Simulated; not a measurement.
Results of a calculation; reference values are marked as such.
All-electron atom: Rn48+ in [Kr] 4d2. Code: a radial shooting solver on a logarithmic mesh with Libxc functionals. Model: scalar-relativistic Kohn-Sham, LB94 model potential, spin-polarised, spherical densities, finite nucleus; open shells are filled with parallel spins first (spin-orbit coupling, left out, can overturn this in heavy ions); Fermi nuclear charge, rms radius 5.6915 fm.

Unscreened Slater integrals over Kohn-Sham orbitals (hartree). They are taken over the spin-up orbitals.

F0(4d,4d): 2.6701
F2(4d,4d): 1.3567
F4(4d,4d): 0.92540
F0(4d,4p): 2.6535
F2(4d,4p): 1.3545
G1(4d,4p): 1.6755
G3(4d,4p): 1.0768
F0(4d,4s): 2.7052
G2(4d,4s): 1.3442
F0(4d,3d): 3.4133
F2(4d,3d): 1.0281
F4(4d,3d): 0.52033
G0(4d,3d): 0.32343
G2(4d,3d): 0.41734
G4(4d,3d): 0.33058
F0(4p,4p): 2.6456
F2(4p,4p): 1.3743
F0(4p,4s): 2.6951
G1(4p,4s): 1.8115
F0(4p,3d): 3.3506
F2(4p,3d): 0.97022
G1(4p,3d): 0.31186
G3(4p,3d): 0.31686
F0(4s,4s): 2.7499
F0(4s,3d): 3.4429
G2(4s,3d): 0.33065
F0(3d,3d): 6.1348
F2(3d,3d): 3.1421
F4(3d,3d): 2.0254

Derived for the open shells (J is the average intra-shell exchange parameter used in DFT+U). 4d: Racah B = F2/49 - 5 F4/441 = 0.01720 hartree, C = 35 F4/441 = 0.07344 hartree, C/B = 4.27, F4/F2 = 0.682, J = (F2 + F4)/14 = 0.1630 hartree.

Cost: the run behind this took 0.31 s (wall time) on one thread (processor not recorded).
